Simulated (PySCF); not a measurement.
These compounds are isomers of formula C8H14.

A. `InChI=1S/C8H14/c1-3-4-8-5-7(2)6-8/h4,7H,3,5-6H2,1-2H3`
B. SMILES C=C=C(CC)CCC
C. SMILES C1CCC2(C1)CCC2

Spectrum 1. 1H NMR (400 MHz, computed): δ 5.07 (s, 2H), 1.92 (m, 2H), 1.81 (m, 2H), 1.53 (m, 2H), 1.15 (t, 3H), 1.07 (t, 3H). 13C{1H} NMR (computed): δ 217.0 (C), 113.2 (C), 83.2 (CH2), 38.9 (CH2), 29.5 (CH2), 25.6 (CH2), 16.7 (CH3), 14.2 (CH3).

Spectrum 2. 1H NMR (400 MHz, computed): δ 2.01 (m, 4H), 1.91 (m, 2H), 1.80 (m, 4H), 1.54 (m, 4H). 13C{1H} NMR (computed): δ 49.0 (CH2), 42.7 (C), 39.7 (CH2), 31.7 (CH2), 15.2 (CH2).

Spectrum 3. 1H NMR (400 MHz, computed): δ 5.55 (t, 1H), 2.97 (m, 1H), 2.95 (m, 1H), 2.29 (m, 1H), 2.22 (m, 1H), 2.19 (m, 1H), 1.99 (m, 2H), 1.14 (d, 3H), 0.98 (t, 3H). 13C{1H} NMR (computed): δ 140.9 (C), 134.9 (CH), 38.1 (CH2), 36.0 (CH2), 26.8 (CH2), 25.1 (CH), 24.8 (CH3), 16.9 (CH3).

[PySCF: PBE0/pcSseg-1 with gauge-including orbitals; coordinates at the GFN2-xTB level; no relativistic terms; a single conformation; no solvent model; one averaged value for each set of equivalent atoms]

Scale: 1H (31.72 ppm), 13C (186.93 ppm) against TMS (reference shieldings calculated alike). Where no couplings were computed, multiplicities follow the n + 1 count of equivalent neighbours, and m marks all less simple cases (inequivalent or close neighbours, rings, F or P nearby). Shifts are as computed. Against solution values, carbons near 30 ppm lie about +3 ppm off and those near 130 ppm about +5 ppm. Of 1211 compounds with measured shifts, 218 miss one by over three times the rms of a fit or turn the order of signals round; such compounds aren't used in these exercises.

**Question.** Match each spectrum to its structure.

**Answer.** 1–B, 2–C, 3–A.

- Spectrum 1 (B): 8 13C signals; δC 217.0 is a central carbon of an allene; δC 38.9 is an allylic sp3 CH2.
- Spectrum 2 (C): 5 13C signals; δC 49.0 is an sp3 CH2 in a ring; δC 42.7 is a quaternary sp3 carbon in a ring.
- Spectrum 3 (A): 8 13C signals; δC 140.9 is a fully substituted alkene carbon; δC 134.9 is an alkene CH.

Run times: 3 timed runs behind this (PBE0/pcSseg-1 NMR shielding; inputs of 22 atoms) needed 34 to 60 s of wall time each, on one thread of Arm Neoverse N1 (where recorded). Some hosts were shared, so the times are rough.
